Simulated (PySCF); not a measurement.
OPb, singlet, geometry from GFN2-xTB (such geometries of metal compounds can be far from the true shape) (core potentials on Pb).

Input for PySCF:
```python
from pyscf import gto, scf, dft
from pyscf.prop import polarizability

mol = gto.M(
    atom='''
Pb   -0.00000000   -0.00000000   -0.17063352
O     0.00000000    0.00000000    1.74899359
''',
    basis='def2-svpd',
    ecp={'Pb': 'def2-svpd'},
    verbose=4,
)

mf = dft.RKS(mol)
mf.xc = 'pbe0'
mf.kernel()
alpha = mf.Polarizability().polarizability()[2, 2]
print('alpha_zz =', alpha)
```

Question: What does this run give for the Mulliken (on the basis functions themselves) charges in atom order, number of basis functions, HOMO energy?

Answer: 
| Property | Value |
|---|---|
| Mulliken (on the basis functions themselves) charges in atom order | Pb1 0.99, O2 -0.99 |
| number of basis functions | 55 |
| HOMO energy | -7.47 eV |
